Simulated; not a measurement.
Reactions of C$_{4}$H$_{5}$FS, SMILES `C=C(C=S)CF`.

Isolated molecules relaxed with PBE0-D4/def2-TZVP; ΔE leaves out vibrations. CCSD(T)/CBS adds triple-zeta CCSD(T) − MP2 to the extrapolated MP2 energy (def2 sets, frozen cores). This one scheme is used for every species, atoms too. Double bonds are as drawn, so ΔE can hold a change between cis and trans. Functionals use def2-TZVPP. Open shells (•) are unrestricted, without spin–orbit coupling. Spin–orbit coupling would lower the free atoms: a little for C, F, S. Elements past krypton have def2 core potentials. Bonds to Sn are less sure, by a few kJ/mol each and by 10 to 20 or more in all where they break to atoms, as the def2 sets lack core-valence functions. Each species was taken in one conformer, which may not be the lowest.

```
                                              reaction  ωB97X-V (kcal/mol)
               `C=C(C=S)CF` + CH₄ → `C=C(C)C=S` + `CF`                 3.8
              `C=C(C=S)CF` + HCl → `C=C(Cl)CF` + `C=S`                15.0
                         `C=C(C=S)CF` → `C/C=C(\F)C=S`                -2.0
               `C=C(C=S)CF` + `BO` → `BOCF` + `C=CC=S`                 7.5
                 `C=C(C=S)CF` + H₂ → `C=C(C)C=S` + H–F               -23.3
                  `C=C(C=S)CF` → 4 C• + F• + 5 H• + S•              1081.4
                          `C=C(C=S)CF` → `F/C=C1\CCS1`                -0.2
                     `C=C(C=S)CF` → `C=CC=S` + `[CH]F`                92.6
                   `C=C(C=S)CF` + H₂ → `C=S` + `C=CCF`                -1.8
`C=C(C=S)CF` + `[SH][SnH3]` → `FC[S][SnH3]` + `C=CC=S`                 6.5
```

Q: Give the CCSD(T)/CBS values in the same order. (Estimate.)

A: Computed: 3.2, 16.1, -0.7, 8.5, -26.7, 1080.1, 4.6, 91.1, -1.0, 6.0 kcal/mol.

Largest T1 diagnostic: 0.018, for `[CH]F`.

Wall times of runs on species here (2 to 11 atoms): PBE0-D4/def2-TZVPP single point (18 runs), 0.05 to 4.3 s each; PBE0-D4/def2-TZVP vibrational analysis (15 runs), 0.15 s to 3.2 min each. They ran on 2 to 4 threads of various AMD EPYC, Arm Neoverse and Intel Xeon processors (where recorded). Some hosts were shared with other jobs. The program was a development build.
